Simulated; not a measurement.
Consider the silylene formation by 1,1-elimination: `C[SiH](N)[GaH2]` → `[CH3][GaH2]` + `N[SiH]`.

Program: an electronic-structure code. Geometries: PBE0-D4/def2-TZVP. ΔE: electronic, gas phase. CCSD(T)/CBS adds triple-zeta CCSD(T) − MP2 to the extrapolated MP2 energy (def2 sets, frozen cores). This one scheme is used for every species. Functionals use def2-TZVPP. For Ga outer-core shells are correlated without core-valence functions, which leaves a few kJ/mol of doubt a bond. Scalar relativity is left out up to krypton. Each species was taken in one conformer, which may not be the lowest.

```json
{"species": "`C[SiH](N)[GaH2]`", "CAM-B3LYP energy (Eh)": "-2312.16149"}
{"species": "`[CH3][GaH2]`", "CAM-B3LYP energy (Eh)": "-1966.05484"}
{"species": "`N[SiH]`", "CAM-B3LYP energy (Eh)": "-346.04509"}
```

Q: Work out ΔE.

A: ΔE = (-1966.05484) + (-346.04509) − (-2312.16149) = 0.06156 Eh = +1.68 eV. CCSD(T)/CBS gives +1.77 eV.

Largest T1 diagnostic among the species: 0.015.

From r2SCAN to r2SCAN0 (25 % exact exchange), in def2-TZVPP and without D4, ΔE moves by +0.05 eV. The D4 term adds +0.17 eV with B3LYP and +0.10 eV with PBE0; it sums over pairs of atoms, weighted by their polarisabilities, and B3LYP, whose exchange is more repulsive, gets the larger term.

B3LYP here is the variant with VWN-RPA as its local correlation; programs differ in this.

Wall times of runs on species here (5 to 12 atoms): PBE0-D4/def2-TZVPP single point (3 runs), 0.96 to 4.2 s each; PBE0-D4/def2-TZVP relaxation (3 runs), 7 to 64 s each; CCSD(T)/def2-TZVPP single point (3 runs), 4.5 s to 3.9 min each; PBE0-D4/def2-TZVP vibrational analysis (3 runs), 22 s to 2.8 min each. They ran on 2 to 4 threads of AMD EPYC 7R13 or Arm Neoverse V1 (where recorded). Some hosts were shared, and the program was a development build.
